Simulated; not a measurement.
Species: Th44+. Configuration: [Kr] 4d10. Method: Dirac Kohn-Sham, relativistic LDA (MacDonald-Vosko exchange, VWN5 correlation), spin-unpolarised, spherical densities, finite nucleus; Fermi nuclear charge, rms radius 5.7848 fm; computed with a radial shooting solver on a logarithmic mesh with Libxc functionals.

Radial electron density D(r) = 4 pi r^2 rho(r):

r (bohr)  D(r) (e/bohr)
0.001452          32.61
0.001845          43.71
0.002346          57.44
0.002982          73.66
0.003791          91.58
0.004819          109.6
0.006127          125.1
0.007788          135.0
0.009901          136.9
0.01259           131.3
0.016             123.2
0.02034           121.7
0.02586           134.2
0.03287           157.1
0.04179           172.9
0.05312           165.5
0.06753           145.3
0.08585           143.5
0.1091            160.4
0.1387            149.1
0.1764            98.07
0.2242            69.36
0.285             78.78
0.3624            66.54
0.4606            28.43
0.5856            5.425
0.7444           0.3989
0.9464         0.009161

D(r) has 4 maxima, at r = 0.00929, 0.0438, 0.117, 0.301 bohr, and minima at 0.0186, 0.0774, 0.228 bohr, inside which lie 2.05, 11.04, 29.16 electrons.

Timing: the calculation behind this took 0.1 s on one thread (processor not recorded).
